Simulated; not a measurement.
An input meant for Cu(acac)(hfac) (C₁₀H₈CuF₆O₄) (charge 0, quartet; atoms displaced at random, 0.03 Å in each coordinate).

```yaml
crystal:
  periodic: [false, false, false]
  atoms:
    - {symbol: C, position_ang: [2.750441, 0.871327, 0.006189]}
    - {symbol: C, position_ang: [4.239466, 0.570092, -0.068052]}
    - {symbol: C, position_ang: [2.368559, 2.231706, 0.049112]}
    - {symbol: C, position_ang: [1.081634, 2.719385, 0.117573]}
    - {symbol: C, position_ang: [0.730105, 4.149507, 0.300144]}
    - {symbol: C, position_ang: [-2.731195, -0.911993, -0.076000]}
    - {symbol: C, position_ang: [-4.172272, -0.520063, -0.156443]}
    - {symbol: C, position_ang: [-2.400724, -2.278532, -0.155662]}
    - {symbol: C, position_ang: [-0.979614, -2.669661, -0.116028]}
    - {symbol: C, position_ang: [-0.765720, -4.230472, -0.193755]}
    - {symbol: Cu, position_ang: [0.082752, 0.026514, 0.044937]}
    - {symbol: F, position_ang: [-4.475259, 0.269784, -1.174216]}
    - {symbol: F, position_ang: [-4.537574, 0.189958, 1.022765]}
    - {symbol: F, position_ang: [-4.994236, -1.606797, -0.174947]}
    - {symbol: F, position_ang: [-0.010847, -4.532467, 0.888622]}
    - {symbol: F, position_ang: [-0.002113, -4.444630, -1.304113]}
    - {symbol: F, position_ang: [-1.809025, -4.927854, -0.163428]}
    - {symbol: O, position_ang: [1.920760, 0.014201, 0.008674]}
    - {symbol: O, position_ang: [-0.050468, 1.954798, 0.129754]}
    - {symbol: O, position_ang: [-1.986406, 0.122152, -0.076170]}
    - {symbol: O, position_ang: [0.010703, -1.953236, -0.047545]}
    - {symbol: H, position_ang: [4.932805, 1.407634, -0.227139]}
    - {symbol: H, position_ang: [4.524432, 0.061030, 0.955724]}
    - {symbol: H, position_ang: [4.494190, -0.149862, -0.834440]}
    - {symbol: H, position_ang: [3.158932, 3.054687, 0.049680]}
    - {symbol: H, position_ang: [0.166607, 4.378525, 1.248277]}
    - {symbol: H, position_ang: [0.073625, 4.435265, -0.551765]}
    - {symbol: H, position_ang: [1.686707, 4.819532, 0.259713]}
    - {symbol: H, position_ang: [-3.175441, -3.070323, -0.227680]}
basis:
  gaussian: {orbitals: ANO-RCC-VTZP, fitting: {mean_field: def2-universal-jkfit}}
magnetization: {spin_polarized: true, initial_magnetization: 3}
hamiltonian: {xc: {name: HF}}
correlation: {method: mp2, frozen_orbitals: {C: 0}}
scf: {omitted_lower_state_checks: [starts]}
output: {forces: true}
```

```sh
$ dft run in.yaml --threads 2 --pin off --events-out ev --progress --plain --max-ram 32768MiB --backend cuda --devices 0, --max-vram 18GiB
```

It prints (some lines left out):

```
Functional definition: HF
Error: "frozen_orbitals" has no count for Cu
```

In this input frozen orbitals are typed for one element alone, and the program wants a count for each (the count typed has to fit that element's core, too). The program refused the input.

The run behind this (29 atoms in its input) lasted 10 s of wall time on one NVIDIA H100 GPU, with 2 threads of AMD EPYC 7R13. The host and GPU were shared with other jobs. The program was a development build.
